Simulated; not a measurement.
The gradient vanishes at this geometry of PbH3 (point group C2v).

```xyz
4

Pb    -0.4350     0.0000     0.0000
H     -0.4811     0.0000     2.0126
H     -0.4811     0.0000    -2.0126
H      1.3974     0.0000     0.0000
```
Charge 0, spin multiplicity 2.

### Question
Is this stationary point a minimum or a saddle point for r2SCAN/def2-TZVP with def2 ECPs, unrestricted? Give the evidence from the Hessian.

### Answer
First-order saddle, 1078i cm⁻¹. Vibrational wavenumbers (cm⁻¹): 1078i, 385, 674, 679, 1210, 1652. The lowest imaginary mode moves mainly H2, H3. Stepping along it and relaxing lowers the energy by 1.31 eV: the bonds are kept, in a shape that is pyramidal, angles summing to 326° (that point against this one: H–Pb 1.78 against 1.83/2.01 Å; sorted bond angles differing by up to 69°, perhaps another electronic state), and the point group is then C3v (minimum). At the final point <S²> = 0.75. Spin–orbit coupling is left out, which matters for heavy atoms.
